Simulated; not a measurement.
Computed order of ionisation of tennessine. At each step one electron was removed from each of the four highest sub-shells of the ion before, moves of one valence electron (up to charge 6) and the configuration listed by NIST were tried, and the lowest configuration was kept. Level of theory: Dirac Kohn-Sham, BLYP, spin-unpolarised, spherical densities, finite nucleus; Fermi nuclear charge, rms radius of each element as measured or else 0.836 A^(1/3) + 0.57 fm (a radial shooting solver on a logarithmic mesh with Libxc functionals). Sub-shells are occupied by j as written (lower j first in brackets).

| species | lowest configuration found | margin to the next tried (eV) | IE (eV) |
|---|---|---|---|
| Ts14+ | [Rn] 5f14 6d(3/2: 3, 5/2: 0) | 62.478 | 248.99 |
| Ts15+ | [Rn] 5f14 6d(3/2: 2, 5/2: 0) | 63.407 | 269.08 |
| Ts16+ | [Rn] 5f14 6d(3/2: 1, 5/2: 0) | 64.332 | 289.49 |
| Ts17+ | [Rn] 5f14 | 65.246 | 376.38 |
| Ts18+ | [Hg] 5f14 6p(1/2: 2, 3/2: 3) | 68.631 | 399.35 |
| Ts19+ | [Hg] 5f14 6p(1/2: 2, 3/2: 2) | 71.925 | 422.57 |
| Ts20+ | [Hg] 5f14 6p(1/2: 2, 3/2: 1) | 75.325 | 446.06 |
| Ts21+ | [Hg] 5f14 6p(1/2: 2, 3/2: 0) | 78.814 | 552.18 |
| Ts22+ | [Hg] 5f(5/2: 6, 7/2: 7) 6p(1/2: 2, 3/2: 0) | 5.459 | 587.50 |
| Ts23+ | [Hg] 5f(5/2: 6, 7/2: 6) 6p(1/2: 2, 3/2: 0) | 0.752 | 619.29 |
| Ts24+ | [Hg] 5f(5/2: 6, 7/2: 6) 6p(1/2: 1, 3/2: 0) | 4.100 | 647.83 |
| Ts25+ | [Hg] 5f(5/2: 6, 7/2: 6) | 7.039 | 686.67 |
| Ts26+ | [Hg] 5f(5/2: 6, 7/2: 5) | 10.876 | 723.97 |
| Ts27+ | [Hg] 5f(5/2: 6, 7/2: 4) | 11.125 | 761.82 |

Spin polarisation and multiplet splitting are left out, so open shells lie too high by an amount that depends on their filling.

Cost: 15 timed runs behind this needed 0.23 to 0.26 s of wall time each (median 0.24 s), on one thread (processor not recorded).
